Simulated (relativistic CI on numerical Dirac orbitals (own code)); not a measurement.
# Inner-shell lines of Te XXVIII

Computed by Dirac-Coulomb-Breit CI, KLI orbitals optimised for each configuration, model QED, valence Slater integrals scaled by 0.85 (own radial code, finite nucleus).

CI space (outside the closed core 1s2 2p6 3s2 3p6): 2s2 3d7, 2s 3d7 4p. Levels of other configurations are missing.

The table holds the strongest lines. The upper levels have an inner-shell vacancy. Auger decay, open to those above the ionisation limit, is not computed, and radiative decays to configurations outside the model are missing too. Absolute energies can be off by a few tenths of a per cent, and at this charge the scaling can make term splittings too narrow, so close lines can change order. LS names give the leading component, which can be well under half, for lower levels too. Brackets number the levels in order of energy.

```
  λ (Å)                     Upper                Lower   A (s⁻¹)  gA (s⁻¹)
2.42407   2s 3d7 4p 4G°_11/2 [21]   2s2 3d7 4F_9/2 [1]  1.36e+13  1.64e+14
  2.422   2s 3d7 4p 2I°_13/2 [46]  2s2 3d7 2H_11/2 [9]  1.61e+13  2.25e+14
2.42196   2s 3d7 4p 4G°_11/2 [41]   2s2 3d7 2G_9/2 [5]  1.35e+13  1.62e+14
2.41931  2s 3d7 4p 2I°_11/2 [113]  2s2 3d7 2H_9/2 [14]  1.26e+13  1.52e+14
2.41422    2s 3d7 4p 4D°_7/2 [43]   2s2 3d7 4F_9/2 [1]  2.25e+13  1.80e+14
2.41345  2s 3d7 4p 4G°_11/2 [103]   2s2 3d7 2G_9/2 [5]  9.50e+12  1.14e+14
2.41344   2s 3d7 4p 2G°_9/2 [104]   2s2 3d7 2G_9/2 [5]  1.69e+13  1.69e+14
2.41284   2s 3d7 4p 2G°_9/2 [125]  2s2 3d7 2H_11/2 [9]  1.22e+13  1.22e+14
2.41258   2s 3d7 4p 2F°_7/2 [112]   2s2 3d7 2G_9/2 [5]  2.28e+13  1.82e+14
2.41257   2s 3d7 4p 6G°_11/2 [49]   2s2 3d7 4F_9/2 [1]  1.19e+13  1.42e+14
2.41247   2s 3d7 4p 2H°_9/2 [143]  2s2 3d7 2G_7/2 [10]  1.52e+13  1.52e+14
2.41224  2s 3d7 4p 4G°_11/2 [180]  2s2 3d7 2H_9/2 [14]  9.82e+12  1.18e+14
2.41185   2s 3d7 4p 2F°_5/2 [167]  2s2 3d7 2F_5/2 [12]  2.02e+13  1.21e+14
2.41177   2s 3d7 4p 2F°_7/2 [222]  2s2 3d7 2D_5/2 [19]  1.52e+13  1.21e+14
2.41175  2s 3d7 4p 2I°_13/2 [141]  2s2 3d7 2H_11/2 [9]  1.78e+13  2.49e+14
2.41098   2s 3d7 4p 2F°_7/2 [205]  2s2 3d7 2F_7/2 [16]  1.57e+13  1.26e+14
2.41066  2s 3d7 4p 2H°_11/2 [155]  2s2 3d7 2H_11/2 [9]  1.43e+13  1.72e+14
2.41051   2s 3d7 4p 2H°_9/2 [198]  2s2 3d7 2H_9/2 [14]  1.53e+13  1.53e+14
2.41036  2s 3d7 4p 2H°_11/2 [199]  2s2 3d7 2H_9/2 [14]  1.43e+13  1.71e+14
2.41006   2s 3d7 4p 2G°_9/2 [212]  2s2 3d7 2F_7/2 [16]  1.47e+13  1.47e+14
```

Timing: the run behind this took 0.29 s of wall time on one thread (processor not recorded).
